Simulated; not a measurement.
Cf4+, configuration [Rn] 5f8. All-electron calculation, Dirac Kohn-Sham, relativistic LDA (MacDonald-Vosko exchange, VWN5 correlation), spin-unpolarised, spherical densities, finite nucleus; open shells fill j = l - 1/2 first; Fermi nuclear charge, rms radius 5.84 fm (estimated from 0.836 A^(1/3) + 0.57 fm). Program: a radial shooting solver on a logarithmic mesh with Libxc functionals.

Radial electron density D(r) = 4 pi r^2 rho(r):

r (bohr)   D(r) (e/bohr)
0.0008085          24.58
0.0009412          29.73
0.001087           35.45
0.001265           42.45
0.001473           50.53
0.001715           59.71
0.001997           70.00
0.002324           81.30
0.002706           93.42
0.00315            106.0
0.003667           118.7
0.004235           130.1
0.00493            140.9
0.00574            149.5
0.006682           155.1
0.007779           157.2
0.009056           155.6
0.01054            150.9
0.01227            144.7
0.01429            139.0
0.0165             136.7
0.01921            139.7
0.02236            149.2
0.02603            163.9
0.03031            179.6
0.03528            190.3
0.04108            191.2
0.04782            181.5
0.05567            166.9
0.06429            157.4
0.07485            159.8
0.08713            174.0
0.1014             187.8
0.1181             185.9
0.1375             164.1
0.16               135.8
0.1863             121.8
0.2169             128.5
0.2505             139.6
0.2916             135.2
0.3395             109.2
0.3952             76.75
0.4601             55.83
0.5356             49.23
0.6236             47.32
0.7259             41.94
0.8451             33.21
0.976              25.30
1.136              19.10
1.323              14.38
1.54               10.11
1.793              6.219
2.087              3.206
2.429              1.339
2.828             0.4389
3.293             0.1090
3.803            0.02172
4.427           0.002789
5.153          0.0002381

D(r) has 4 maxima, at r = 0.00784, 0.0385, 0.108, 0.263 bohr, and minima at 0.0165, 0.0675, 0.189 bohr, inside which lie 2.10, 10.78, 30.21 electrons.

Cost: the calculation behind this took 0.22 s of wall time on one thread (processor not recorded).
